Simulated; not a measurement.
The input:
Input:
```yaml
crystal:
  periodic: [false, false, false]
  atoms:
    - {symbol: B, position_ang: [0.00238864, 0.26611613, 0.46432596]}
    - {symbol: F, position_ang: [-1.13132111, -0.57284179, 0.21989644]}
    - {symbol: F, position_ang: [0.03989163, 1.06338357, -0.72388788]}
    - {symbol: F, position_ang: [1.09010246, -0.63838407, 0.24603257]}
basis:
  gaussian:
    orbitals: 6-31G*
hamiltonian:
  xc: cam_b3lyp
magnetization: {spin_polarized: true, initial_magnetization: 2}
```

### Question
Estimate the <S^2> that CAM-B3LYP/6-31G* run with an electronic-structure code returns for this input.

### Answer
2.006

### Question
Predict the total energy from CAM-B3LYP/6-31G*.

### Answer
-324.1749 Eh

### Question
Give the number of basis functions at the level CAM-B3LYP/6-31G*.

### Answer
60
